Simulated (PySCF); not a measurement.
Geometries of 2 isomers of C3H6O2Si, from PBE0-D3(BJ)/def2-SVP geometry optimisation, gas phase in PySCF. One conformer each, no zero-point energy, no frequencies.

Question: Which isomer lies lower at this level?
A.
```xyz
12
angstrom
C      2.180    1.260   -0.945
C      1.510    0.422   -0.370
Si     0.492   -0.837    0.507
O      0.770   -2.349   -0.085
O     -1.096   -0.451    0.263
C     -1.674    0.823    0.328
H      2.778    1.997   -1.453
H      0.861   -0.883    1.941
H      0.631   -2.472   -1.029
H     -2.669    0.784   -0.140
H     -1.802    1.160    1.372
H     -1.070    1.579   -0.206
```
B.
```xyz
12
angstrom
C      2.401   -0.084   -0.777
C      1.421   -0.484    0.041
Si     0.042    0.630    0.605
C     -1.623   -0.278    0.247
O     -1.704   -1.459    0.026
O     -2.699    0.520    0.300
H      2.450    0.940   -1.166
H      3.200   -0.760   -1.099
H      1.415   -1.525    0.388
H      0.090    1.938   -0.111
H      0.063    0.868    2.081
H     -3.475   -0.044    0.133
```

Answer: A. That is `C#C[Si@H](O)OC`, 12.3 kcal/mol below the other.

```csv
SMILES,atoms numbered as above,E (Eh),relative (kcal/mol),relative (kJ/mol),dipole (D)
C#C[Si@H](O)OC,[CH:1]#[C:2][Si@H:3]([OH:4])[O:5][CH3:6],-557.16684,0.0,0.0,2.34
C=C[SiH2]C(=O)O,[CH2:1]=[CH:2][SiH2:3][C:4](=[O:5])[OH:6],-557.14718,12.3,51.6,0.93
```

As drawn, the lower has a C≡C bond and an Si–O bond, which the higher lacks; the higher has a C=O bond, a C(=O)–O unit and a C=C bond outside aromatic rings, which the lower lacks.

Of two timed runs behind this (PBE0-D3(BJ)/def2-SVP geometry optimisation; inputs of 12 atoms), the shorter took 37 s of wall time and the longer 91 s, on one thread of Arm Neoverse N1 (where recorded). Some hosts were shared with other jobs.
